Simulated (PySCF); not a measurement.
**UHF on U⁶⁶⁺ (uranium, charge +66)**

Configuration: [Ar] 3d8, high-spin 3F determinant. All numbers are calculated (PySCF 2.14, scalar relativity by spin-free X2C-1e, in an uncontracted even-tempered set (17 s from 20 bohr⁻², ratio 2.5; 13 p from 26 bohr⁻², ratio 2.5; 7 d from 26 bohr⁻², ratio 2.5; 4 f from 100 bohr⁻², ratio 2.7; 3 g from 150 bohr⁻², ratio 2.7)).

```json
{"Total energy": "-23786.079495 hartree", "One-electron energy": "-26784.2325 hartree", "Hartree (Coulomb) energy": "3307.7105 hartree", "Exchange energy": "-309.5575 hartree", "⟨S²⟩": "2.0001", "⟨L²⟩": "12.001", "Sum of ⟨r⟩": "2.665 bohr", "Sum of ⟨r²⟩": "0.3845 bohr²"}
```

```csv
shell,electrons,mean orbital energy (hartree),spread (hartree),"rms radius, mean of both spins (bohr)"
1s α,1,-4442.11212,0,0.0153
1s β,1,-4442.09651,0,0.0153
2s α,1,-969.29769,0,0.0616
2s β,1,-968.49910,0,0.0616
2p α,3,-839.03567,0,0.0580
2p β,3,-838.16561,0,0.0580
3s α,1,-357.80199,0,0.153
3s β,1,-356.73066,0,0.153
3p α,3,-320.38692,0,0.157
3p β,3,-319.12656,0,0.157
3d α,5,-287.91433,0.37229,0.142
3d β,3,-287.22418,0,0.142
```

Spin-orbit coupling is strong in this species (close to jj coupling), so the high-spin LS determinant is a model state, not a physical level.

Densities and radii are taken from the X2C orbitals without a picture-change correction, which distorts them close to the nucleus.

Spin-orbit constants ζ (cm⁻¹) from the X2C one-electron operator on these orbitals: bare nucleus, nucleus screened by l(l+1)(2l+1)/3 electrons, and screened by the Breit-Pauli mean field of the electrons.

| shell | bare | screened nucleus | mean field |
| --- | --- | --- | --- |
| 2p | 18340000 | 17940000 | 17830000 |
| 3p | 4589000 | 4489000 | 4465000 |
| 3d | 700600 | 624500 | 615800 |

To first order the Landé constant is A = -307900 cm⁻¹, so the lowest level has J = 4 and lies 115 eV below the centre of the term. This holds in LS coupling only, and this species is close to jj coupling.
